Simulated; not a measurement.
The rutherfordium ion Rf+, 103 electrons, occupied as [Rn] 5f13 6d4 (not the ground configuration). All-electron calculation, Dirac Kohn-Sham, PBE, spin-unpolarised, spherical densities, finite nucleus; open shells fill j = l - 1/2 first; Fermi nuclear charge, rms radius 5.95 fm (estimated from 0.836 A^(1/3) + 0.57 fm). Program: a radial shooting solver on a logarithmic mesh with Libxc functionals.

Normalised radial functions P(r) = r R(r) (large component), r in bohr:

```
   r/bohr * 6s1/2, o 6d3/2 (the largest magnitude, 1.14, reaches the edge; | marks zero, & curves that meet)
0.0005617                             o *
0.0007673                             o *
 0.001048                             o  *
 0.001432                             o  *
 0.001957                             o  *
 0.002673                             o   *
 0.003652                             o   *
 0.004989                             o   *
 0.006815                             o  *
 0.009311                             o *
  0.01272                             &
  0.01738                          *  |o
  0.02374                        *    |o
  0.03243                        *    | o
  0.04431                          *  |  o
  0.06053                             |  &
   0.0827                             |  o    *
    0.113                             |o   *
   0.1543                        *  o |
   0.2109                  *     o    |
   0.2881                          o *|
   0.3935                             |   o         *
   0.5376                             |      o *
   0.7345               *             |  o
    1.003  *                   o      |
    1.371        *     o              |
    1.873            o       *        |
    2.559               o           * |
    3.495                    o        *
    4.775                         o   *
    6.524                            o*
    8.912                             &
```

6s1/2: eigenvalue -85.408 eV, 5 radial nodes at r = 0.0121, 0.0516, 0.134, 0.291, 0.614 bohr, <r> = 1.14 bohr, 90 % of the charge inside 1.61 bohr. 6d3/2: eigenvalue -9.213 eV, 3 radial nodes at r = 0.128, 0.333, 0.815 bohr, <r> = 2.36 bohr, 90 % of the charge inside 3.70 bohr.

Time and hardware: the run behind this took 0.15 s of wall time on one thread (processor not recorded).
